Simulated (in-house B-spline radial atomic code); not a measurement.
Orbital energies and mean radii along the 80-electron series, configuration [Xe] 4f14 5d10 6s2. The effective charge is n√(-2ε), a non-relativistic measure. Computed with a B-spline radial code for spherical atoms: Dirac-Hartree-Fock, average of the configuration, finite nuclei.

```json
{"ion": "U12+", "Z": "92", "energy of 5d3/2 (Eh)": "-10.768", "mean radius of 5d3/2 (bohr)": "0.838", "energy of 5d5/2 (Eh)": "-10.443", "mean radius of 5d5/2 (bohr)": "0.86221", "energy of 6s1/2 (Eh)": "-7.7178", "mean radius of 6s1/2 (bohr)": "1.3164", "energy of 4f5/2 (Eh)": "-21.945", "mean radius of 4f5/2 (bohr)": "0.3506", "effective charge of 5d3/2": "23.204"}
{"ion": "Np13+", "Z": "93", "energy of 5d3/2 (Eh)": "-11.942", "mean radius of 5d3/2 (bohr)": "0.81354", "energy of 5d5/2 (Eh)": "-11.586", "mean radius of 5d5/2 (bohr)": "0.83706", "energy of 6s1/2 (Eh)": "-8.5974", "mean radius of 6s1/2 (bohr)": "1.2706", "energy of 4f5/2 (Eh)": "-23.88", "mean radius of 4f5/2 (bohr)": "0.34325", "effective charge of 5d3/2": "24.435"}
{"ion": "Pu14+", "Z": "94", "energy of 5d3/2 (Eh)": "-13.161", "mean radius of 5d3/2 (bohr)": "0.79066", "energy of 5d5/2 (Eh)": "-12.773", "mean radius of 5d5/2 (bohr)": "0.81357", "energy of 6s1/2 (Eh)": "-9.5151", "mean radius of 6s1/2 (bohr)": "1.2283", "energy of 4f5/2 (Eh)": "-25.884", "mean radius of 4f5/2 (bohr)": "0.33623", "effective charge of 5d3/2": "25.653"}
{"ion": "Am15+", "Z": "95", "energy of 5d3/2 (Eh)": "-14.427", "mean radius of 5d3/2 (bohr)": "0.7692", "energy of 5d5/2 (Eh)": "-14.004", "mean radius of 5d5/2 (bohr)": "0.79158", "energy of 6s1/2 (Eh)": "-10.471", "mean radius of 6s1/2 (bohr)": "1.1889", "energy of 4f5/2 (Eh)": "-27.955", "mean radius of 4f5/2 (bohr)": "0.3295", "effective charge of 5d3/2": "26.858"}
{"ion": "Cm16+", "Z": "96", "energy of 5d3/2 (Eh)": "-15.739", "mean radius of 5d3/2 (bohr)": "0.74902", "energy of 5d5/2 (Eh)": "-15.279", "mean radius of 5d5/2 (bohr)": "0.77092", "energy of 6s1/2 (Eh)": "-11.467", "mean radius of 6s1/2 (bohr)": "1.1521", "energy of 4f5/2 (Eh)": "-30.092", "mean radius of 4f5/2 (bohr)": "0.32306", "effective charge of 5d3/2": "28.052"}
{"ion": "Bk17+", "Z": "97", "energy of 5d3/2 (Eh)": "-17.096", "mean radius of 5d3/2 (bohr)": "0.72998", "energy of 5d5/2 (Eh)": "-16.597", "mean radius of 5d5/2 (bohr)": "0.75146", "energy of 6s1/2 (Eh)": "-12.501", "mean radius of 6s1/2 (bohr)": "1.1178", "energy of 4f5/2 (Eh)": "-32.296", "mean radius of 4f5/2 (bohr)": "0.31687", "effective charge of 5d3/2": "29.237"}
{"ion": "Cf18+", "Z": "98", "energy of 5d3/2 (Eh)": "-18.498", "mean radius of 5d3/2 (bohr)": "0.71198", "energy of 5d5/2 (Eh)": "-17.959", "mean radius of 5d5/2 (bohr)": "0.73308", "energy of 6s1/2 (Eh)": "-13.573", "mean radius of 6s1/2 (bohr)": "1.0855", "energy of 4f5/2 (Eh)": "-34.566", "mean radius of 4f5/2 (bohr)": "0.31093", "effective charge of 5d3/2": "30.412"}
{"ion": "Es19+", "Z": "99", "energy of 5d3/2 (Eh)": "-19.946", "mean radius of 5d3/2 (bohr)": "0.69493", "energy of 5d5/2 (Eh)": "-19.363", "mean radius of 5d5/2 (bohr)": "0.71569", "energy of 6s1/2 (Eh)": "-14.685", "mean radius of 6s1/2 (bohr)": "1.0551", "energy of 4f5/2 (Eh)": "-36.901", "mean radius of 4f5/2 (bohr)": "0.30522", "effective charge of 5d3/2": "31.58"}
{"ion": "Fm20+", "Z": "100", "energy of 5d3/2 (Eh)": "-21.438", "mean radius of 5d3/2 (bohr)": "0.67874", "energy of 5d5/2 (Eh)": "-20.811", "mean radius of 5d5/2 (bohr)": "0.6992", "energy of 6s1/2 (Eh)": "-15.836", "mean radius of 6s1/2 (bohr)": "1.0264", "energy of 4f5/2 (Eh)": "-39.302", "mean radius of 4f5/2 (bohr)": "0.29972", "effective charge of 5d3/2": "32.74"}
{"ion": "Md21+", "Z": "101", "energy of 5d3/2 (Eh)": "-22.976", "mean radius of 5d3/2 (bohr)": "0.66335", "energy of 5d5/2 (Eh)": "-22.301", "mean radius of 5d5/2 (bohr)": "0.68354", "energy of 6s1/2 (Eh)": "-17.027", "mean radius of 6s1/2 (bohr)": "0.99917", "energy of 4f5/2 (Eh)": "-41.767", "mean radius of 4f5/2 (bohr)": "0.29443", "effective charge of 5d3/2": "33.894"}
{"ion": "No22+", "Z": "102", "energy of 5d3/2 (Eh)": "-24.558", "mean radius of 5d3/2 (bohr)": "0.64869", "energy of 5d5/2 (Eh)": "-23.833", "mean radius of 5d5/2 (bohr)": "0.66863", "energy of 6s1/2 (Eh)": "-18.258", "mean radius of 6s1/2 (bohr)": "0.97337", "energy of 4f5/2 (Eh)": "-44.298", "mean radius of 4f5/2 (bohr)": "0.28933", "effective charge of 5d3/2": "35.041"}
```

Task: How does the screening of 5d3/2 change?

Result: Z less the effective charge goes from 68.80 at Z = 92 to 66.96 at Z = 102; as the effective charge is taken from the energy by the non-relativistic formula, relativistic binding enters this too.

Cost: 11 timed runs behind this needed 1 to 2.1 s of wall time each (median 1.3 s), on one thread (processor not recorded).
